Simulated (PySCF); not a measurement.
Input for PySCF:
```python
from pyscf import gto, scf, dft

mol = gto.Mole()
mol.atom = '''
    C    -0.01148162    0.02136311   -1.19190098
    C     0.00092956   -0.00172957    0.09649676
    H     0.00249612    0.94826436   -1.73006124
    H    -0.03614064   -0.88566416   -1.76255958
    O     0.01211961   -0.02255018    1.25813077
'''
mol.basis = 'aug-cc-pvdz'
mol.verbose = 4
mol.build()

mf = dft.RKS(mol)
mf.xc = 'blyp'
mf.grids.atom_grid = (99, 590)
mf.grids.prune = None
mf.kernel()
```

Task: Estimate the dipole moment that BLYP/aug-cc-pVDZ (PySCF) returns for this input.

Result: 1.51 D

Task: What is the computed number of basis functions (BLYP/aug-cc-pVDZ)?

Result: 87

Task: What HOMO energy does BLYP/aug-cc-pVDZ give?

Result: -5.81 eV

Task: Roughly what does it cost on one core?

Result: roughly 10 core-seconds.
